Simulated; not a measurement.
[closo-2-CB4 (H on C)]- (CH₅B₄⁻). The state is a singlet with charge -1. Geometry B3LYP-D4/def2-SVPD, basis def2-TZVPD.

```csv
run,HOMO (eV),LUMO (eV)
A,-0.83,3.62
B,-0.08,3.27
C,0.27,3.24
D,0.08,3.26
E,-0.01,3.80
F,-0.62,3.44
```

B3LYP takes the VWN-RPA correlation. Another isomer (singlet) lies 1.01 eV lower at PBE0-D4/def2-TZVPD; other spin states weren't run for this one.

Task: The runs used B3LYP, B97M-V, BLYP, PBE, PBE0, r2SCAN. Estimate which is which.

Result: A PBE0 (25 % exact exchange); B B97M-V (0 % exact exchange); C BLYP (0 % exact exchange); D PBE (0 % exact exchange); E r2SCAN (0 % exact exchange); F B3LYP (20 % exact exchange). Exact exchange lowers occupied and raises empty levels; among semilocal functionals meta-GGAs tend to open the gap a little, and such runs are hard to tell apart. The gap grows from 2.97 eV (BLYP) to 4.45 eV (PBE0). At BLYP-D4/def2-TZVPD, PBE-D4/def2-TZVPD the highest occupied level of the charge -1 singlet lies above zero (up to 0.27 eV). The electron is either unbound and held by the finite basis, or the level is raised by self-interaction error.

Run times: 6 timed runs behind this (inputs of 10 atoms) took 3.9 to 11 s of wall time each (median 4.4 s), on 2 threads of Intel Xeon Platinum 8259CL. Among them: BLYP-D4/def2-TZVPD single point, 3.9 s; B97M-V/def2-TZVPD single point, 11 s. The times give a sense of scale, and aren't a controlled comparison. The hosts were shared, and the program was a development build.
